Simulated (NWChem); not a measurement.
```
           SMILES    formula  geometry optimised at
-  --------------  ---------  ---------------------
A  N[SiH2]S[SiH3]    Si2NH7S    PBE-D3(BJ)/def2-SVP
B    [SH][Zn][Cl]     ZnHSCl    PBE-D3(BJ)/def2-SVP
C           BrBCl     BHBrCl          PBE0/def2-SVP
D    N[SiH](Cl)Br  SiNH3BrCl          PBE0/def2-SVP
```

Rank by dipole moment, lowest first, as NWChem gives it at B3LYP/6-31G*. Flexible species stand in one conformer each, which need not be the lowest.

C (0.49 D), A (1.01 D), B (1.35 D), D (2.83 D)
